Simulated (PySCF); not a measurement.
## Electric field gradients of SMILES C[NH+](C)[GaH3-], C$_{2}$H$_{10}$GaN

Molfile (atoms numbered from 1):
```
C2H10GaN
     RDKit          3D

 14 13  0  0  0  0  0  0  0  0999 V2000
   -0.5678    1.2556   -0.7042 C   0  0  0  0  0  0  0  0  0  0  0  0
   -0.2484    0.1598    0.2093 N   0  0  0  0  0  0  0  0  0  0  0  0
   -1.0793   -1.0223   -0.0079 C   0  0  0  0  0  0  0  0  0  0  0  0
    1.8306   -0.3376    0.1184 Ga  0  0  0  0  0  4  0  0  0  0  0  0
   -1.6314    1.5446   -0.6458 H   0  0  0  0  0  0  0  0  0  0  0  0
   -0.3423    0.9395   -1.7327 H   0  0  0  0  0  0  0  0  0  0  0  0
    0.0615    2.1242   -0.4695 H   0  0  0  0  0  0  0  0  0  0  0  0
   -0.3791    0.4832    1.1685 H   0  0  0  0  0  0  0  0  0  0  0  0
   -0.8116   -1.7984    0.7211 H   0  0  0  0  0  0  0  0  0  0  0  0
   -0.8804   -1.4179   -1.0142 H   0  0  0  0  0  0  0  0  0  0  0  0
   -2.1555   -0.7920    0.0766 H   0  0  0  0  0  0  0  0  0  0  0  0
    1.8641   -1.4535    1.2442 H   0  0  0  0  0  0  0  0  0  0  0  0
    2.4387    1.0839    0.4678 H   0  0  0  0  0  0  0  0  0  0  0  0
    1.8814   -0.8128   -1.3933 H   0  0  0  0  0  0  0  0  0  0  0  0
  1  2  1  0
  2  3  1  0
  2  4  1  0
  1  5  1  0
  1  6  1  0
  1  7  1  0
  2  8  1  0
  3  9  1  0
  3 10  1  0
  3 11  1  0
  4 12  1  0
  4 13  1  0
  4 14  1  0
M  CHG  2   2   1   4  -1
M  END
```

Calculated values (PySCF 2.14.0): field gradients with picture change, PBE0/pcJ-1 (dyall-v2z on Ga), two-component X2C with spin–orbit coupling (screened-nuclear two-electron part), gas phase, finite nuclei, PBE0-D3(BJ)/def2-SVP geometry.

Quadrupole moments (barn): 69Ga 0.171, 14N 0.02044.

(1) Give Vzz, the asymmetry η and eQq/h.

(2) Where would the pure NQR of 69Ga at Ga4 lie?

(3) What do the heavy atoms' gradients become without picture change, and without relativity?

Answers

(1) 
| nucleus | atoms | Vzz (au) | η | eQq/h (MHz) |
| --- | --- | --- | --- | --- |
| 69Ga | Ga4 | 2.508 | 0.00 | 100.8 |
| 14N | N2 | -0.781 | 0.15 | -3.75 |

(2) I = 3/2: ν = ½|eQq/h|(1 + η²/3)^½ = 50 MHz, an estimate for the free molecule; solids mostly lie some per cent lower.

(3) 
| atoms | with picture change | without | non-relativistic |
| --- | --- | --- | --- |
| Ga4 | 2.508 | 2.589 | 2.426 |

Vzz in au. Without picture change the untransformed operator acts on decoupled orbitals, whose amplitude near the nucleus is too large.

Run times: of two timed runs behind this (PBE0/pcJ-1 Ga:dyall-v2z NMR shielding; inputs of 14 atoms), the shorter took 59 s of wall time and the longer 2.6 min, on one thread of Arm Neoverse V1. The hosts were shared with other jobs.
